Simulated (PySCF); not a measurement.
Zero-point energy (kcal/mol) of eight boron compounds: PBE-D3(BJ) beside B3LYP-D3(BJ), computed with PySCF for isolated molecules in the bases named; differences from unrounded values. The eight are the first of their class met in an unordered collection, after screening for sound electronic states; none was chosen by its value. Each level has its own optimised geometry.

| molecule | basis | B3LYP-D3(BJ) | PBE-D3(BJ) | difference |
|---|---|---|---|---|
| C₃H₈BNO, SMILES C1B(N)O[C@@H]1C | def2-SVP | 73.81 | 71.90 | -1.90 |
| BBr2H2N, SMILES BrB(N)Br | def2-SVP | 20.52 | 20.01 | -0.51 |
| B(Br)(Et)(OH) (C2H6BBrO), SMILES CCB(O)Br | def2-SVP | 53.47 | … | … |
| B(H)(Me)(vinyl) (C3H7B), SMILES C(=C)BC | def2-SVP | 56.98 | … | … |
| borazine (B₃H₆N₃), SMILES B1NBNBN1 | def2-SVP | 58.59 | … | … |
| B(Cl)2(Me)(OH2) (CH5BCl2O), SMILES ClB(Cl)C.O (of its parts, which are bonded in the computed structure), neutral, multiplicity 1 | def2-SVP | 43.38 | 42.28 | -1.10 |
| B(Me)(OMe)(SH) (C2H7BOS), SMILES COB(C)S | def2-SVP | 58.48 | 56.94 | -1.54 |
| B(H)2(Cl)(HNMe2) (C2H9BClN), SMILES BCl.CNC (of its parts, which are bonded in the computed structure), neutral, multiplicity 1 | def2-SVP | 75.52 | 73.47 | -2.05 |

Problem. Complete the blanks. (An estimate is asked for; the answer gives what the named calculation found.)

Solution. 
- borazine (B₃H₆N₃), SMILES B1NBNBN1, PBE-D3(BJ): 57.13
- borazine (B₃H₆N₃), SMILES B1NBNBN1, difference: -1.46
- B(H)(Me)(vinyl) (C3H7B), SMILES C(=C)BC, PBE-D3(BJ): 55.44
- B(H)(Me)(vinyl) (C3H7B), SMILES C(=C)BC, difference: -1.53
- B(Br)(Et)(OH) (C2H6BBrO), SMILES CCB(O)Br, PBE-D3(BJ): 52.09
- B(Br)(Et)(OH) (C2H6BBrO), SMILES CCB(O)Br, difference: -1.38

PBE-D3(BJ) lies below B3LYP-D3(BJ) in 8 and above it in 0 of the eight; the mean signed difference is -1.43 and the largest -2.05 kcal/mol.
